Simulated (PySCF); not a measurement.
Intended: C$_{4}$H$_{9}$, charge -1, singlet, geometry from GFN2-xTB (in this run its highest filled SCF level lies above zero, so its values depend strongly on the basis, on diffuse functions most of all), PySCF with MP2/STO-3G.

Input for PySCF:
```python
from pyscf import gto, scf, mp

mol = gto.Mole()
mol.atom = '''
    C     0.003607    0.072759    0.358527
    H     0.014130   -0.024556    1.491846
    C     0.001972    1.489052   -0.212949
    H    -0.878369    2.022651    0.264792
    H     0.894098    2.017892    0.247925
    C     1.242518   -0.686502   -0.130181
    H     1.272518   -0.673301   -1.219109
    H     2.148534   -0.203547    0.235865
    H     1.247660   -1.730211    0.209644
    C    -1.248439   -0.679813   -0.106477
    H    -1.299085   -0.666395   -1.194638
    H    -1.252717   -1.723497    0.233437
    H    -2.144719   -0.192018    0.276719
'''
mol.basis = 'sto-3g'
mol.charge = -1
mol.spin = 0
mol.verbose = 4
mol.build()

mf = scf.RHF(mol)
mf.kernel()

pt = mp.MP2(mf, frozen=8)
pt.kernel()
print('E(MP2) = %.10f' % pt.e_tot)
```

What the program printed (banner, timings and long lists left out):

```
PySCF version 2.14.0

[INPUT] verbose = 4
[INPUT] num. atoms = 13
[INPUT] num. electrons = 34
[INPUT] charge = -1
[INPUT] spin (= nelec alpha-beta = 2S) = 0
[INPUT] symmetry False subgroup None
[INPUT] Mole.unit = angstrom
[INPUT] Symbol           X                Y                Z      unit          X                Y                Z       unit  Magmom
[INPUT]  1 C      0.003607000000   0.072759000000   0.358527000000 AA    0.006816242131   0.137494583097   0.677517838262 Bohr   0.0
[INPUT]  2 H      0.014130000000  -0.024556000000   1.491846000000 AA    0.026701830140  -0.046404114715   2.819180360028 Bohr   0.0
[INPUT]  3 C      0.001972000000   1.489052000000  -0.212949000000 AA    0.003726539918   2.813900465236  -0.402415288500 Bohr   0.0
[INPUT]  4 H     -0.878369000000   2.022651000000   0.264792000000 AA   -1.659876846308   3.822256435578   0.500384359976 Bohr   0.0
[INPUT]  5 H      0.894098000000   2.017892000000   0.247925000000 AA    1.689600348521   3.813263228951   0.468510349433 Bohr   0.0
[INPUT]  6 C      1.242518000000  -0.686502000000  -0.130181000000 AA    2.348018724842  -1.297300763966  -0.246006436622 Bohr   0.0
[INPUT]  7 H      1.272518000000  -0.673301000000  -1.219109000000 AA    2.404710508579  -1.272354489396  -2.303782125992 Bohr   0.0
[INPUT]  8 H      2.148534000000  -0.203547000000   0.235865000000 AA    4.060140829316  -0.384648083477   0.445720252371 Bohr   0.0
[INPUT]  9 H      1.247660000000  -1.730211000000   0.209644000000 AA    2.357735696575  -3.269624927710   0.396169743658 Bohr   0.0
[INPUT] 10 C     -1.248439000000  -0.679813000000  -0.106477000000 AA   -2.359207793226  -1.284660385919  -0.201212368565 Bohr   0.0
[INPUT] 11 H     -1.299085000000  -0.666395000000  -1.194638000000 AA   -2.454914862531  -1.259304040780  -2.257538637998 Bohr   0.0
[INPUT] 12 H     -1.252717000000  -1.723497000000   0.233437000000 AA   -2.367292041587  -3.256937306510   0.441131997340 Bohr   0.0
[INPUT] 13 H     -2.144719000000  -0.192018000000   0.276719000000 AA   -4.052931524151  -0.362861430987   0.522923123464 Bohr   0.0

nuclear repulsion = 126.185885751491
number of shells = 21
number of NR pGTOs = 87
number of NR cGTOs = 29
basis = sto-3g
ecp = {}

******** <class 'pyscf.scf.hf.RHF'> ********
method = RHF
initial guess = minao
damping factor = 0
level_shift factor = 0
DIIS = <class 'pyscf.scf.diis.CDIIS'>
diis_start_cycle = 1
diis_space = 8
diis_damp = 0
SCF conv_tol = 1e-09
SCF conv_tol_grad = None
SCF max_cycles = 50
direct_scf = True
direct_scf_tol = 1e-13
Set gradient conv threshold to 3.16228e-05
Initial guess from minao.
init E= -155.066645871898
  HOMO = -0.0857091228392451  LUMO = 0.478359915031354  gap/eV = 15.34910
cycle= 1 E= -154.515026410059  delta_E= 0.552  |g|= 0.444  |ddm|= 4.09
  HOMO = 0.256093186806304  LUMO = 0.83960188304946  gap/eV = 15.87808
cycle= 2 E= -154.585710960742  delta_E= -0.0707  |g|= 0.0792  |ddm|= 0.729
  HOMO = 0.135519150641271  LUMO = 0.827924137209339  gap/eV = 18.84130
cycle= 3 E= -154.588654596552  delta_E= -0.00294  |g|= 0.0236  |ddm|= 0.164
  HOMO = 0.137312866360687  LUMO = 0.82916651976306  gap/eV = 18.82630
cycle= 4 E= -154.589004719283  delta_E= -0.00035  |g|= 0.00347  |ddm|= 0.0732
  HOMO = 0.136914736357539  LUMO = 0.8300245050444  gap/eV = 18.86048
cycle= 5 E= -154.589012950411  delta_E= -8.23e-06  |g|= 0.000869  |ddm|= 0.0113
  HOMO = 0.136689897038629  LUMO = 0.829857615035979  gap/eV = 18.86205
cycle= 6 E= -154.589013377024  delta_E= -4.27e-07  |g|= 0.000114  |ddm|= 0.00267
  HOMO = 0.136665063296998  LUMO = 0.829859603948128  gap/eV = 18.86278
cycle= 7 E= -154.589013386138  delta_E= -9.11e-09  |g|= 2.12e-05  |ddm|= 0.000407
  HOMO = 0.136669065815217  LUMO = 0.829862947581595  gap/eV = 18.86277
cycle= 8 E= -154.589013386449  delta_E= -3.11e-10  |g|= 4.5e-06  |ddm|= 6.78e-05
  HOMO = 0.136669754610598  LUMO = 0.829861621731392  gap/eV = 18.86271
Extra cycle  E= -154.589013386459  delta_E= -1.05e-11  |g|= 1.61e-06  |ddm|= 9.97e-06
converged SCF energy = -154.589013386459

******** <class 'pyscf.mp.mp2.RMP2'> ********
nocc = 9, nmo = 21
frozen orbitals 8
E(RMP2) = -154.701814641659  E_corr = -0.112801255199472
E(SCS-RMP2) = -154.715420583684  E_corr = -0.126407197224733
E_corr(same-spin) = -0.010331895016884
E_corr(oppo-spin) = -0.102469360182588
E(MP2) = -154.7018146417
```

Why isn't this the intended calculation, and what should change?

frozen counts orbitals, but it was given the number of core electrons (8), so valence orbitals are frozen along with the four carbon 1s orbitals. The run ends without an error, but with the wrong result: -154.70181 Eh against -154.78747 Eh for the correct input (53.75 kcal/mol). Signs: MP2 correlation energy -0.1128 Eh in place of -0.1985 Eh. Mend: give the number of core orbitals, or none as in the mended run.
```diff
-pt = mp.MP2(mf, frozen=8)
+pt = mp.MP2(mf)
 pt.kernel()
```
